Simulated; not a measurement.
Redistribution: C3H2ClF3 + C2H2F4 → C3H3F3 + C2HClF4

Species: C3H2ClF3 `F/C(Cl)=C\C(F)F`, singlet; C2H2F4 (norflurane) `FCC(F)(F)F`, singlet; C3H3F3 `F/C=C/C(F)F`, singlet; C2HClF4 `FC(Cl)C(F)(F)F`, singlet. The partners trade Cl for H; both sit on C, so the bond types are kept.

Shapes, held fixed at every level: PBE0-D4/def2-TZVP. Flexible molecules stand in one conformer, not always the lowest. Programs: an electronic-structure code. The zero-point and thermal change to 298 K, harmonic and unscaled (PBE0-D4/def2-TZVP), is -0.7 kJ/mol.

(1) Estimate ΔH(298 K) of this reaction.

## Answers

(1) The highest level, CCSD(T)/CBS estimate, gives ΔH(298 K) = +6.2 kJ/mol; the levels span +5.5 to +10.0. The column of differences is taken from that level and isn't an error. No measured value is set beside it here. The CBS estimate extrapolates MP2 from def2-TZVPP and def2-QZVPP and adds CCSD(T) − MP2 in the triple-zeta set, cores frozen.

```csv
level,kind,ΔH(298 K) (kJ/mol),less CCSD(T)/CBS estimate
B3LYP-D4/def2-TZVPP,global hybrid,+9.4,+3.2
wB97X-V/def2-TZVPP,range-separated hybrid,+6.7,+0.5
B2PLYP/def2-TZVPP,double hybrid,+9.7,+3.5
MP2/def2-TZVPP,perturbation theory,+10.0,+3.8
CCSD(T)/def2-SVP,coupled cluster or CI,+5.8,-0.4
CCSD/def2-SVP,coupled cluster or CI,+5.5,-0.7
CCSD(T)/CBS estimate,coupled cluster or CI,+6.2,0.0
```

Cost: 24 of the runs behind this (inputs of 8 to 9 atoms) needed 2.5 s to 5.4 min of wall time each (median 7.3 s), on 4 threads of Arm Neoverse V2 or Intel Xeon at 2.7 GHz (where recorded). Some hosts were shared, so the times are rough. The program was a development build.
